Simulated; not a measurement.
All-electron atom: Mn VI in [Ar] 3d2 (the NIST ground configuration).

Calculated with a radial shooting solver on a logarithmic mesh with Libxc functionals: non-relativistic Kohn-Sham, BLYP, spin-polarised, spherical densities, point nucleus; open shells are filled with parallel spins first.

Energy parts (hartree):
| part | energy |
|---|---|
| total | -1144.31777 |
| kinetic | 1143.54524 |
| electron-nucleus | -2657.23439 |
| Hartree | 418.83337 |
| exchange-correlation | -49.46199 |

Orbitals (lengths in bohr, moments of r in powers of bohr):
| orbital | occ. | eigenvalue (hartree) | <r> | <r^2> | <1/r> |
|---|---|---|---|---|---|
| 1s up | 1 | -237.4158 | 0.06157 | 0.005084 | 24.52 |
| 1s down | 1 | -237.4160 | 0.06157 | 0.005084 | 24.52 |
| 2s up | 1 | -30.12880 | 0.2826 | 0.09421 | 5.218 |
| 2s down | 1 | -30.08137 | 0.2823 | 0.09399 | 5.224 |
| 2p up | 3 | -26.27906 | 0.2484 | 0.07579 | 5.168 |
| 2p down | 3 | -26.24327 | 0.2480 | 0.07556 | 5.173 |
| 3s up | 1 | -6.04286 | 0.8270 | 0.7840 | 1.708 |
| 3s down | 1 | -5.93751 | 0.8295 | 0.7889 | 1.701 |
| 3p up | 3 | -4.91659 | 0.8524 | 0.8462 | 1.606 |
| 3p down | 3 | -4.81326 | 0.8561 | 0.8542 | 1.599 |
| 3d up | 2 | -3.08875 | 0.9026 | 0.9871 | 1.383 |
| 3d down | 0 | -2.98737 | 0.9133 | 1.014 | 1.371 |

The highest occupied level is 3d up at -84.049 eV. Virial ratio -V/T = 2.00068. The density falls to 0.001 e/bohr^3 at r = 2.34 bohr. The electron density at the nucleus is 1.058e+04 e/bohr^3. Spin moment in Bohr magnetons: 2. For comparison, the ionisation energy in NIST's Atomic Spectra Database is 95.60 eV (measured). In exact Kohn-Sham theory the highest level is minus the ionisation energy, but local and semilocal functionals leave it too shallow, through self-interaction and a potential that decays too fast; potentials with the right tail come closer. The spin density at the nucleus is -0.441 e/bohr^3 (1s -0.015, 2s -1.018, 3s 0.593), a Fermi contact field of -23.1 T.

Time and hardware: the run behind this needed 0.19 s of wall time on one thread (processor not recorded).
